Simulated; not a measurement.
Species: the thallium ion Tl2+. Configuration: [Xe] 4f14 5d10 5f1 (not the ground configuration). Calculated with a radial shooting solver on a logarithmic mesh with Libxc functionals: Dirac Kohn-Sham, PBE, spin-unpolarised, spherical densities, finite nucleus; open shells are shared between the two j in proportion to 2j + 1; Fermi nuclear charge, rms radius 5.4759 fm.

Unscreened Slater integrals over Kohn-Sham orbitals (eV). Large and small components are both included. Empty in this configuration: 6s1/2.

integral           value
F0(5f7/2,5f7/2)   4.6152
F2(5f7/2,5f7/2)   2.3974
F4(5f7/2,5f7/2)   1.5597
F6(5f7/2,5f7/2)   1.1409
F0(5f7/2,5f5/2)   4.6206
F2(5f7/2,5f5/2)   2.3980
F4(5f7/2,5f5/2)   1.5596
G2(5f7/2,5f5/2)   2.3979
G4(5f7/2,5f5/2)   1.5596
G6(5f7/2,5f5/2)   1.1406
F0(5f7/2,5d5/2)   6.0103
F2(5f7/2,5d5/2)   1.0023
F4(5f7/2,5d5/2)  0.39729
G1(5f7/2,5d5/2)  0.54323
G3(5f7/2,5d5/2)  0.31521
G5(5f7/2,5d5/2)  0.21727
F0(5f7/2,5d3/2)   6.0159
F2(5f7/2,5d3/2)  0.95390
G3(5f7/2,5d3/2)  0.28680
G5(5f7/2,5d3/2)  0.19789
F0(5f7/2,6s1/2)   5.8577
G3(5f7/2,6s1/2)  0.89972
F0(5f5/2,5f5/2)   4.6260
F2(5f5/2,5f5/2)   2.3986
F4(5f5/2,5f5/2)   1.5595
F0(5f5/2,5d5/2)   6.0310
F2(5f5/2,5d5/2)   1.0143
F4(5f5/2,5d5/2)  0.40464
G1(5f5/2,5d5/2)  0.55832
G3(5f5/2,5d5/2)  0.32367
G5(5f5/2,5d5/2)  0.22301
F0(5f5/2,5d3/2)   6.0368
F2(5f5/2,5d3/2)  0.96570
G1(5f5/2,5d3/2)  0.50812
G3(5f5/2,5d3/2)  0.29505
F0(5f5/2,6s1/2)   5.8744
G3(5f5/2,6s1/2)  0.91043
F0(5d5/2,5d5/2)   18.040
F2(5d5/2,5d5/2)   9.4095
F4(5d5/2,5d5/2)   6.2615
F0(5d5/2,5d3/2)   18.339
F2(5d5/2,5d3/2)   9.5600
G2(5d5/2,5d3/2)   9.5451
G4(5d5/2,5d3/2)   6.3559
F0(5d5/2,6s1/2)   12.995
G2(5d5/2,6s1/2)   3.0516
F0(5d3/2,5d3/2)   18.656
F2(5d3/2,5d3/2)   9.7370
F0(5d3/2,6s1/2)   13.084
G2(5d3/2,6s1/2)   2.8039
F0(6s1/2,6s1/2)   11.103

Timing: the run behind this needed 0.2 s of wall time on one thread of Intel Xeon Platinum 8375C. The host was shared, so the time is rough.
